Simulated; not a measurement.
A set of 12 reactions (hydrolysis), with CCSD(T)/CBS values in kJ/mol:

| reaction | ΔE |
| --- | --- |
| `[F][Hf]([F])([F])[F]` + H₂O → `[OH][Hf]([F])([F])[F]` + H–F | 39.5 |
| `O[SiH](F)C[SiH3]` + H₂O → `OC[SiH](O)F` + SiH₄ | 121.8 |
| `S[Si](Cl)(Cl)Cl` + H₂O → `O[Si](Cl)(Cl)Cl` + H₂S | -47.0 |
| `N[SiH]([AsH2])C=O` + H₂O → `O[AsH2]` + `N[SiH2]C=O` | 73.8 |
| `N[SiH2][Al]([OH])[Cl]` + H₂O → `[OH][Al]([OH])[Cl]` + `N[SiH3]` | -130.4 |
| `O[SiH2]/C=C\[SiH](O)O` + H₂O → `O/C=C/[SiH2]O` + `O[SiH2]O` | 60.0 |
| `BCB(C)Cl` + H₂O → `BO` + `CB(C)Cl` | -123.9 |
| `BN[SiH2]NC` + H₂O → `BO` + `CN[SiH2]N` | 1.7 |
| `N[Si](N)(N)Cl` + H₂O → `N[Si](N)(O)Cl` + NH₃ | -51.9 |
| `BC=S` + H₂O → `BO` + `C=S` | -112.3 |
| `C[NH][GeH2][OH]` + H₂O → `[OH][GeH2][OH]` + CH₃NH₂ | -16.1 |
| `OC#CCO` + H₂O → `OC#CO` + CH₃OH | 101.6 |

Computed with an electronic-structure code on PBE0-D4/def2-TZVP structures; ΔE is electronic, products minus reactants. CCSD(T)/CBS adds triple-zeta CCSD(T) − MP2 to the extrapolated MP2 energy (def2 sets, frozen cores). Small cases extrapolate CCSD(T) itself. Double bonds are as drawn, so ΔE can hold a change between cis and trans. DFT in def2-TZVPP. B3LYP here is the variant with VWN-RPA as its local correlation; programs differ in this. def2 core potentials past Kr. For As, Ge, Hf outer-core shells are correlated without core-valence functions, which leaves a few kJ/mol of doubt a bond. Scalar relativity is left out up to krypton. One conformer a species, not always the lowest. Close contacts that the SMILES don't draw, and that count in the energies: S···B 2.17 Å in `BC=S`.

Give the mean, mean absolute and largest difference (level minus CCSD(T)/CBS, kJ/mol) for: PBE-D4, r2SCAN-D4, PBE0-D4, B3LYP-D4, r2SCAN, PBE0, HF/def2-TZVPP, MP2/def2-TZVPP, SCS-MP2/def2-TZVPP, CCSD(T)/def2-TZVPP, HF/def2-QZVPP, SCS-MP2/def2-QZVPP, HF/CBS(def2), CCSD/CBS(def2). (An estimate is asked.)

The program gave:
| level | mean | mean absolute | largest |
| --- | --- | --- | --- |
| PBE-D4 | 1.4 | 9.3 | 22.6 |
| r2SCAN-D4 | -3.6 | 7.1 | -13.9 |
| PBE0-D4 | 0.6 | 6.5 | 15.5 |
| B3LYP-D4 | -5.7 | 6.6 | -14.2 |
| r2SCAN | -4.7 | 8.1 | -17.0 |
| PBE0 | -2.9 | 7.8 | -19.9 |
| HF/def2-TZVPP | -20.0 | 20.5 | -40.2 |
| MP2/def2-TZVPP | -1.4 | 2.9 | -12.5 |
| SCS-MP2/def2-TZVPP | -6.9 | 6.9 | -15.0 |
| CCSD(T)/def2-TZVPP | -4.0 | 4.0 | -6.4 |
| HF/def2-QZVPP | -20.0 | 20.8 | -40.3 |
| SCS-MP2/def2-QZVPP | -4.7 | 4.8 | -13.5 |
| HF/CBS(def2) | -20.0 | 20.9 | -40.3 |
| CCSD/CBS(def2) | -2.4 | 2.4 | -8.0 |

The largest T1 diagnostic in the set is 0.021, for `BC=S` (customary mark 0.02).

CCSD(T)/CBS is a level of theory with its own doubt, and the functionals carry their triple-zeta basis error, so these figures describe this set and don't rank the functionals.

Wall times of runs on species here (2 to 15 atoms): PBE-D4/def2-TZVPP single point (35 runs), 0.2 to 6.5 s each on 2 to 4 threads, plus one NVIDIA H100 GPU for one of the runs; r2SCAN-D4/def2-TZVPP single point (35 runs), 0.45 to 8.5 s each on 2 to 4 threads, plus one NVIDIA H100 GPU for one of the runs; PBE0-D4/def2-TZVP relaxation (35 runs), 0.6 to 88 s each on 2 to 4 threads, plus one NVIDIA H100 GPU for one of the runs; CCSD(T)/def2-TZVPP single point (35 runs), 0.25 s to 5.9 min each on 2 to 4 threads, plus one NVIDIA H100 GPU for 2 of the runs. They ran on various AMD EPYC, Arm Neoverse and Intel Xeon processors (where recorded). Some hosts and some GPUs were shared with other jobs. The program was a development build.
